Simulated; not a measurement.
Exchange energies: the exact (Fock) value of the Kohn-Sham orbitals and density-functional approximations, as 100 (|E| - |E exact|)/|E exact|, negative where the magnitude is too small. Species: Mn [Ar] 3d5 4s2; Ne [Ne]; Sr [Kr] 5s2. All-electron calculation, non-relativistic Kohn-Sham, exchange-only B88, spin-polarised, spherical densities, point nucleus. Program: a radial shooting solver on a logarithmic mesh with Libxc functionals. Every spin shell is full or empty, so the densities are truly spherical. Functionals are evaluated on that one density, not self-consistently.

functional             Mn        Ne        Sr
exact (hartree)  -50.8485  -12.0287  -101.849
LDA                 -6.41     -8.68     -5.42
B88                 +0.26     +0.48     +0.06
PBE                 -0.24     -0.10     -0.41
PBEsol              -2.75     -3.45     -2.48
revPBE              +0.03     +0.47     -0.24
PW86                +0.51     +1.18     +0.01
OPTX                +0.64     +0.33     +0.92
AM05                -5.75     -7.34     -5.01
B86b                +0.31     +0.59     +0.06
G96                 +0.42     +0.51     +0.33
EV93                +0.71     +2.48     -0.07
APBE                +0.74     +1.17     +0.42
SCAN                +0.41     +0.61     +0.23
Tao-Mo              -0.23     +0.58     -0.69
MVS                 +0.03     +0.22     +0.03

Time and hardware: 3 timed runs behind this took 0.07 to 0.15 s of wall time each, on one thread (processor not recorded).
